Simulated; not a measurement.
C2H6AlGaO (`C[C](=O)[AlH][GaH2]`) from Hartree–Fock to CCSD(T)

```xyz
11

C     0.231   -1.891   -0.555
C     0.037   -0.478   -0.136
O     1.027    0.271   -0.102
Al   -1.524    0.747    0.467
Ga    0.446    2.281    0.543
H    -0.126   -2.550    0.244
H     1.271   -2.116   -0.796
H    -0.413   -2.097   -1.416
H    -3.022    0.200    0.578
H     1.260    2.466    1.880
H     0.813    3.167   -0.707
```

The species carries charge 0 and has multiplicity 1. Correlated methods include outer-core shells of Ga, which these sets cover unevenly. Scalar relativity is left out up to krypton. The geometry is a stationary point of PBE0-D4/def2-TZVP. It is one conformer, not always the lowest. Frozen core, restricted reference, the Gaussian-basis code of the program.

```tsv
basis	HF (Eh)	MP2 corr.	CCSD corr.	(T)	CCSD(T) total
def2-SVP	-2318.78138	-0.72787	-0.76616	-0.02631	-2319.57385
def2-TZVPP	-2319.29255	-0.86666	-0.90212	-0.03882	-2320.23349
def2-QZVPP	-2319.34666	-1.15916	–	–	–
```

Wall times of runs on this molecule (11 atoms): PBE0-D4/def2-SVP single point, 1.4 s; CCSD(T)/def2-SVP single point, 9 s; PBE0-D4/def2-TZVP relaxation, 48 s; CCSD(T)/def2-TZVPP single point, 3.7 min. They ran on 4 threads of Arm Neoverse V2. The hosts were shared, so the times are rough. The program was a development build.
